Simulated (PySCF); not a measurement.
# A ladder of Hamiltonians for Ac⁷¹⁺ (actinium, charge +71)

Occupied: 1s1/2, 2s1/2, 2p1/2, 2p3/2, 3s1/2, 3p1/2, 3p3/2. Hartree-Fock calculated with PySCF 2.14 in an uncontracted even-tempered set (19 s from 12 bohr⁻², ratio 2.3; 17 p from 14 bohr⁻², ratio 2.3), Gaussian nucleus throughout. NR is non-relativistic, sf-X2C the spin-free one-electron X2C Hamiltonian, X2C adds the bare one-electron spin-orbit term, X2C-SNSO screens it by Boettger's factors, DC is four-component Dirac-Coulomb, and the Gaunt term is added at first order (total energies over the DC spinors, levels after relaxing the spinors in that mean field). QED terms are absent. Levels marked empty are virtual spinors of this ion; the basis has s and p functions only, so 3d, which can lie below the n = 4 levels, is absent.

| Hamiltonian | E (hartree) | E − E(DC) (hartree) | CPU seconds |
| --- | --- | --- | --- |
| NR | -17816.7978 | 1952.1712 | 0.83 |
| sf-X2C | -19692.1652 | 76.8038 | 0.64 |
| X2C | -19759.6046 | 9.3644 | 0.64 |
| X2C-SNSO | -19756.2298 | 12.7392 | 0.64 |
| DC | -19768.9690 | 0.0000 | 35 |
| DC+Gaunt | -19737.6712 | 31.2978 | 60 |

```csv
level (eV),NR,sf-X2C,X2C,X2C-SNSO,DC,DC+Gaunt
1s1/2,-100254.0,-113423.0,-113360.7,-113363.8,-113535.7,-113065.5
2s1/2,-22043.4,-25827.5,-25809.0,-25809.9,-25837.4,-25780.9
2p1/2,-21527.6,-22678.7,-25174.2,-25101.6,-25123.5,-25032.5
2p3/2,-21527.6,-22678.7,-21777.3,-21796.2,-21815.4,-21758.4
3s1/2,-8989.6,-10147.9,-10142.4,-10142.7,-10149.6,-10135.6
3p1/2,-8765.8,-9218.8,-9871.4,-9852.8,-9858.7,-9836.0
3p3/2,-8765.8,-9218.8,-8976.2,-8981.3,-8985.8,-8971.2
4s1/2 (empty),-4738.9,-5204.8,-5203.5,-5203.5,-5206.0,-5200.5
4p1/2 (empty),-4648.2,-4851.5,-5097.5,-5090.6,-5092.8,-5084.2
4p3/2 (empty),-4648.2,-4851.5,-4759.3,-4761.3,-4762.8,-4757.2
```

```json
{"interval (eV)": "2p3/2 − 2p1/2", "sf-X2C": "-1.565e-09", "X2C": "3397", "X2C-SNSO": "3305", "DC": "3308", "DC+Gaunt": "3274"}
{"interval (eV)": "3p3/2 − 3p1/2", "sf-X2C": "2.166e-11", "X2C": "895.3", "X2C-SNSO": "871.5", "DC": "872.9", "DC+Gaunt": "864.9"}
{"interval (eV)": "4p3/2 − 4p1/2", "sf-X2C": "-1.798e-09", "X2C": "338.2", "X2C-SNSO": "329.3", "DC": "330.0", "DC+Gaunt": "327.0"}
```

Weight of the small component: 1s1/2 0.118, 2s1/2 0.0281, 2p1/2 0.0280, 2p3/2 0.0242, 3s1/2 0.0107, 3p1/2 0.0106, 3p3/2 0.00960, 4s1/2 0.00531, 4p1/2 0.00529, 4p3/2 0.00488.

Koopmans' value for the highest occupied level at DC+Gaunt: 8971.2 eV, against an ionisation energy of 8970 ± 60 eV (theoretical estimate listed by NIST; NIST Atomic Spectra Database, ionization energies); the former lacks relaxation, correlation, QED and recoil.

The whole ladder took 110 s of wall time on 1 thread of Neoverse-N1 (shared host), launched as `OMP_NUM_THREADS=1 python relrun2.py TASK.json OUT` (a driver that calls PySCF for each Hamiltonian).
